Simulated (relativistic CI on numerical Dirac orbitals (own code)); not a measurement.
One change at a time: Db³⁶⁺

Base calculation: Dirac-Coulomb-Breit CI, orbitals from a KLI potential per configuration, QED by a radiative potential, unscaled Slater integrals.

CI space (outside the closed core [Kr] 4d10 4f14): 5s²5p⁶5d, 5s²5p⁶5f, 5s²5p⁵5d², 5s²5p⁶5g, 5s²5p⁶6s, 5s²5p⁵5d5f, 5s5p⁶5d², 5s²5p⁶6p, 5s²5p⁵5d5g, 5s5p⁶5d5f, 5s²5p⁶6d, 5s²5p⁵5d6s, 5s5p⁶5d5g, 5s²5p⁶6f, 5s²5p⁵5d6p, 5s²5p⁶7s, 5s²5p⁶7p, 5s²5p⁶6g, 5s5p⁶5f6s, 5p⁶5d³, 5p⁵5d⁴, 5p⁵5d³5f, 5p⁶5d5f², 5p⁶5f³, 5p⁵5d²5f², 5p⁶5f²5g, 5p⁶5f²6s, 5p⁵5d5f³, 5s5p⁶5f², 5s5p⁵5f³. Double excitations out of closed p, d and f shells are left out; levels of such configurations are missing from the list, as are those of other unlisted configurations, and high levels can miss mixing partners. These lack a partner that the ground configuration has and come out too high: 5s²5p⁵5d5g, 5s²5p⁵5d6s, 5s²5p⁵5d6p, 5s²5p⁶6p, 5s²5p⁶6d.

Variants: (1) configuration mixing switched off; (2) one mean potential for all configurations. Shifts of the energy above 5s²5p⁶5d ²D3/2, in cm⁻¹, for the lowest level and the first level of each name with at least 55 % of one term (blank where a level changes its place among those of its configuration and J or its character, or is not in the variant):

| Level | Base | Δ(1) | Δ(2) |
| --- | --- | --- | --- |
| 5s²5p⁶5d ²D3/2 | 0 | 0 | 0 |
| 5s²5p⁶5d ²D5/2 | 224446 | +10 | -22 |
| 5s²5p⁵5d² ⁴D°1/2 | 1139710 | -11820 | -1186 |
| 5s²5p⁵5d² ⁴G°9/2 | 1357340 | -8682 | -1151 |
| 5s²5p⁵5d² ²H°11/2 | 1384908 | -7805 | -1163 |
| 5s²5p⁵5d² ²G°9/2 | 1436380 | -10207 | -1184 |
| 5s²5p⁵5d² ²F°5/2 | 1488088 | +45315 | -1204 |
| 5s²5p⁵5d² ²P°1/2 | 1563251 | -10142 | -1209 |
| 5s²5p⁵5d² ⁴G°11/2 | 1580666 | -7964 | -1114 |
| 5s²5p⁶5f ²F°7/2 | 1823570 | -46680 | -1201 |
| 5s²5p⁶6s ²S1/2 | 2163263 | -1468 | -2208 |
| 5s²5p⁶6p ²P°1/2 | 2544030 | -1146 | -2211 |
| 5s²5p⁵5d5f ⁴G5/2 | 2766219 | -11419 | -2359 |
| 5s²5p⁵5d5f ⁴D1/2 | 2838362 | -9690 | -2365 |

At this charge energies of transitions that change n are usually good to better than 1 %, and those within a shell (Δn = 0) to a few per cent.

Ionisation energy from the two ground configurations alone: base 1206.78 eV. The NIST ASD value (theoretical) is 1207 eV.

LS names give the leading component of a level, which can be under half, so a name can repeat, a term be missing and a line seem to break the LS rules.

Timing: 3 timed runs behind this took 9.6 to 11 s of wall time each, on one thread of AMD EPYC 7B13 (Zen 3). The hosts were shared with other jobs, which can slow a run.
